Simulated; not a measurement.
**GeH5OPSi: structure from calculated spectroscopic constants**

These gas-phase data were calculated for one isomer of GeH5OPSi at PBE0-D3(BJ)/pcseg-1 (harmonic, unscaled wavenumbers; equilibrium rotational constants with average atomic masses):

- rotational constants: 6.61, 1.593, 1.484 GHz
- all wavenumbers above 1500 cm⁻¹: 2444, 2420, 2263, 2248, 2132

Candidates:

(1) `[OH][Ge@@H]1[SiH2][PH]1`, a singlet
(2) `[PH2][Ge@@H]1[O][SiH2]1`, a singlet

Q: Which structure fits?

A: Candidate (2). No mode falls between 3300 and 4000 cm⁻¹, where the O–H stretch of (1) would stand.

The same quantities for all candidates:

|  | rotational constants (GHz) | wavenumbers above 1500 cm⁻¹ | E above the lowest, PBE0-D3(BJ)/pcseg-1 (kcal/mol) |
| --- | --- | --- | --- |
| (1) | 4.28, 2.05, 1.676 | 3865, 2406, 2277, 2250, 2205 | 0.7 |
| (2) | 6.61, 1.593, 1.484 | 2444, 2420, 2263, 2248, 2132 | 0.0 |

Each candidate is one conformer. Programs: an electronic-structure code.

Cost: 4 timed runs behind this (inputs of 9 atoms) needed 23 s to 1.9 min of wall time each, on 2 threads of AMD EPYC 7R43 (Zen 3). The hosts were shared with other jobs. The program was a development build.
